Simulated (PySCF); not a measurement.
Method: PBE-D3(BJ)/def2-TZVP // BP86-D3(BJ)/def2-SVP run with PySCF. All species are isolated molecules in the gas phase. One relaxed conformer stands for a flexible species; it need not be the lowest. 

Reference species: [Zn(OH)(N(CH3)2)] (neutral, multiplicity 1).

```yaml
coordination_number: 2
mean_distance_from_the_central_atom_to_its_bonded_neighbours: 1.801 Å
```

Changed species: [Zn(N(CH3)2)2] (2 of 2 OH replaced by N(CH3)2; the reference has 1 of 2 OH replaced by N(CH3)2).

Question: What does the change do to the coordination number and mean distance from the central atom to its bonded neighbours?

Answer: the coordination number is nearly the same; the mean distance from the central atom to its bonded neighbours goes up by 0.013 Å, to 1.814 Å.
